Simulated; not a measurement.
Results of a calculation; reference values are marked as such.
Species: In XXV. Configuration: [Ar] 3d7. Code: a radial shooting solver on a logarithmic mesh with Libxc functionals. Model: Dirac Kohn-Sham, PBE, spin-unpolarised, spherical densities, finite nucleus; open shells fill j = l - 1/2 first; Fermi nuclear charge, rms radius 4.6156 fm.

Unscreened Slater integrals over Kohn-Sham orbitals (eV). Large and small components are both included. Empty in this configuration: 4s1/2.

integral          value
F0(3d5/2,3d5/2)  81.556
F2(3d5/2,3d5/2)  41.425
F4(3d5/2,3d5/2)  26.616
F0(3d5/2,3d3/2)  81.955
F2(3d5/2,3d3/2)  41.561
G2(3d5/2,3d3/2)  41.291
G4(3d5/2,3d3/2)  26.526
F0(3d5/2,3p3/2)  76.479
F2(3d5/2,3p3/2)  36.951
G1(3d5/2,3p3/2)  40.864
G3(3d5/2,3p3/2)  26.812
F0(3d5/2,3p1/2)  77.766
G3(3d5/2,3p1/2)  27.746
F0(3d5/2,4s1/2)  44.805
G2(3d5/2,4s1/2)  4.2571
F0(3d3/2,3d3/2)  82.363
F2(3d3/2,3d3/2)  41.707
F0(3d3/2,3p3/2)  76.794
F2(3d3/2,3p3/2)  36.929
G1(3d3/2,3p3/2)  40.616
G3(3d3/2,3p3/2)  26.650
F0(3d3/2,3p1/2)  78.100
G1(3d3/2,3p1/2)  42.615
F0(3d3/2,4s1/2)  44.881
G2(3d3/2,4s1/2)  4.2333
F0(3p3/2,3p3/2)  73.430
F2(3p3/2,3p3/2)  37.009
F0(3p3/2,3p1/2)  74.497
G2(3p3/2,3p1/2)  37.284
F0(3p3/2,4s1/2)  44.073
G1(3p3/2,4s1/2)  4.4436
F0(3p1/2,3p1/2)  75.630
F0(3p1/2,4s1/2)  44.315
G1(3p1/2,4s1/2)  4.4677
F0(4s1/2,4s1/2)  35.692

Timing: the run behind this needed 0.12 s of wall time on one thread (processor not recorded).
